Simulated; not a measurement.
A set of 12 reactions (isomerisation), with CCSD(T)/CBS values in kJ/mol:

```
                                        reaction      ΔE
                      `CC1(F)C=C1` → `C=C/C=C\F`  -106.8
                  `C/C=N\[SiH3]` → `C1NC[SiH2]1`    84.3
             `FC[C@@H]1O[C@H]1F` → `CO/C(F)=C/F`    15.3
                          `C#COCF` → `C=C=C(O)F`   -67.4
                 `C/C(O)=C(\C)Cl` → `C=C(Cl)OCC`    71.1
                   `C[C@@H]1O[C@H]1C` → `CCCC=O`   -71.7
                 `C/C=N\[SiH3]` → `C=C(N)[SiH3]`    43.9
                             `COC#CN` → `N#CCCO`  -238.6
                 `BC(C)(F)[SiH3]` → `BC[SiH2]CF`   -42.1
`O[SiH2][SiH]([SiH3])S` → `O[SiH2]S[SiH2][SiH3]`   -74.2
                  `C/C=C1\CB1F` → `B/C=C(\F)C=C`    97.8
                           `C/C=C/I` → `C=C(C)I`    -5.9
```

Calculated with an electronic-structure code (gas phase, PBE0-D4/def2-TZVP geometries, no zero-point term in ΔE). CBS: MP2 limit from def2 TZ/QZ plus the TZ coupled-cluster correction, frozen cores. Double bonds are as drawn, so ΔE can hold a change between cis and trans. DFT in def2-TZVPP. B3LYP here is the variant with VWN-RPA as its local correlation; programs differ in this. Elements past krypton have def2 core potentials. For I outer-core shells are correlated without core-valence functions, which leaves a few kJ/mol of doubt a bond. Each species was taken in one conformer, which may not be the lowest. Close contacts that the SMILES don't draw, and that count in the energies: Si···N 2.31 Å in `C1NC[SiH2]1`.

Q: Give the mean, mean absolute and largest difference (level minus CCSD(T)/CBS, kJ/mol) for: PBE-D4, r2SCAN-D4, PBE0-D4, ωB97X-V, B2PLYP, PBE, PBE0, B3LYP, HF/def2-TZVPP, CCSD(T)/def2-TZVPP, MP2/def2-QZVPP, SCS-MP2/def2-QZVPP, HF/CBS(def2), MP2/CBS(def2). (Best estimate.)

A: the program gave:
```tsv
level	mean	mean absolute	largest
PBE-D4	2.8	9.3	30.5
r2SCAN-D4	1.3	5.3	-18.2
PBE0-D4	3.4	9.1	23.9
ωB97X-V	3.3	5.7	16.4
B2PLYP	-0.1	4.9	11.9
PBE	3.0	9.4	31.6
PBE0	3.5	9.0	24.8
B3LYP	-0.7	9.7	24.1
HF/def2-TZVPP	-3.2	15.5	33.0
CCSD(T)/def2-TZVPP	-0.6	2.5	-6.2
MP2/def2-QZVPP	2.7	6.2	11.9
SCS-MP2/def2-QZVPP	1.1	4.6	12.1
HF/CBS(def2)	-3.1	15.7	33.4
MP2/CBS(def2)	3.0	6.7	13.4
```

The largest T1 diagnostic in the set is 0.013, for `C=C=C(O)F` (customary mark 0.02).

CCSD(T)/CBS is a level of theory with its own doubt, and the functionals carry their triple-zeta basis error, so these figures describe this set and don't rank the functionals.

Wall times of runs on species here (8 to 13 atoms): PBE-D4/def2-TZVPP single point (23 runs), 1.1 to 7 s each on 2 to 4 threads, plus one NVIDIA H100 GPU for 2 of the runs; r2SCAN-D4/def2-TZVPP single point (23 runs), 1.8 to 10 s each on 2 to 4 threads, plus one NVIDIA H100 GPU for 2 of the runs; PBE0-D4/def2-TZVP relaxation (23 runs), 17 to 97 s each on 2 to 4 threads, plus one NVIDIA H100 GPU for 2 of the runs; CCSD(T)/def2-TZVPP single point (23 runs), 8 s to 16 min each on 2 to 4 threads, plus one NVIDIA H100 GPU for 2 of the runs. They ran on various AMD EPYC, Arm Neoverse and Intel Xeon processors (where recorded). Some hosts and some GPUs were shared with other jobs. The program was a development build.
